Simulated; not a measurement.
Starting geometry of a relaxation: GeH3(iBu), multiplicity 3.

```xyz
17

Ge     1.8581     0.9400    -0.0224
C      0.5517    -0.1053     1.0568
C     -0.7456    -0.4320     0.3924
C     -0.6087    -1.5222    -0.7059
C     -1.3849     0.8291    -0.2312
H      3.1398     0.9644     0.7442
H      2.1212     0.3417    -1.3802
H      1.4249     2.3602    -0.1875
H      0.3242     0.4759     1.9512
H      1.0346    -1.0832     1.3732
H     -1.4579    -0.8262     1.1303
H      0.1355    -1.1819    -1.4707
H     -1.5296    -1.7294    -1.2095
H     -0.2340    -2.4194    -0.2973
H     -0.8424     1.1165    -1.1173
H     -1.3692     1.6346     0.4860
H     -2.4178     0.6371    -0.5123
```
Charge 0, spin multiplicity 3.

The numbers are results of PBE/def2-TZVP, unrestricted as run, not measurements.

After 65 energy evaluations the energy has fallen by 91.1 kcal/mol and it ends as a complex of C4H9 + GeH3 (closest contact H6···H12 3.1 Å), SMILES [CH2]C(C)C.[GeH3]. Against the intended bonding: No longer counted as bonds: Ge1–C2 (1.99 → 5.30 Å). The end point (C1): very flat minimum (lowest mode 6i cm⁻¹; its symmetry is not resolved).

Final geometry:
```xyz
17

Ge     3.0274     1.7083    -1.2548
C     -0.4491    -0.8034     1.8524
C     -1.1312    -0.6649     0.5367
C     -0.3845    -1.4145    -0.5773
C     -1.3657     0.8075     0.1656
H      2.8593     1.0417     0.1354
H      2.9278     0.6559    -2.3902
H      1.9848     2.8394    -1.4562
H     -0.6095    -0.0716     2.6454
H      0.1169    -1.7034     2.0972
H     -2.1372    -1.1375     0.6220
H      0.6110    -0.9729    -0.7405
H     -0.9381    -1.3653    -1.5267
H     -0.2448    -2.4749    -0.3201
H     -0.4056     1.3296     0.0295
H     -1.9263     1.3327     0.9530
H     -1.9352     0.8932    -0.7717
```

At this level the state lies 74.0 kcal/mol above the end found at multiplicity 1. At the end point <S²> = 2.01. Which piece holds the spin is not read from the run. Distances between the pieces and their soft modes are only loosely converged. Bonds are judged by distance (1.2 times the sum of covalent radii, 1.32 for bridging hydrogen, 1.5 where pieces are held stiffly; atoms across a flat four-ring of two O, N, S or halogen bridges, and doubly bridged s-block atoms, are not joined).
